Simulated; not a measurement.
Isomers of C₂H₉BSi, relaxed with PBE0-D4/def2-TZVP; electronic energies, one conformer each and not always the lowest. Functionals use def2-TZVPP; CBS adds triple-zeta CCSD(T) − MP2 to the MP2 limit of def2-TZVPP and def2-QZVPP.

(1) Order them by energy at frozen-core CCSD(T)/CBS, lowest first. (An estimate is asked.)
A. `CB[SiH2]C`
B. `B[SiH](C)C`
C. `CB(C)[SiH3]`
D. `BCC[SiH3]`

(2) How do ωB97M-V, B2PLYP, r2SCAN-D4, PBE-D4 place them (kcal/mol, against `CB(C)[SiH3]`)? (Estimate.)

Results:

(1) C (0.0 kcal/mol), A (3.1 kcal/mol), B (5.8 kcal/mol), D (12.0 kcal/mol).

(2) Computed: 
```json
{"isomer": "`CB[SiH2]C`", "ωB97M-V": "3.2", "B2PLYP": "3.2", "r2SCAN-D4": "3.7", "PBE-D4": "4.1"}
{"isomer": "`BCC[SiH3]`", "ωB97M-V": "12.3", "B2PLYP": "12.5", "r2SCAN-D4": "14.6", "PBE-D4": "15.6"}
{"isomer": "`B[SiH](C)C`", "ωB97M-V": "6.4", "B2PLYP": "6.5", "r2SCAN-D4": "7.5", "PBE-D4": "8.5"}
```

Wall-clock times of runs on species here (13 atoms): PBE-D4/def2-TZVPP single point (4 runs), 1.7 to 2.3 s each; PBE0-D4/def2-TZVP vibrational analysis, 1.8 min. They ran on 4 threads of Arm Neoverse V2 or Intel Xeon Platinum 8375C. The hosts were shared with other jobs. The program was a development build.
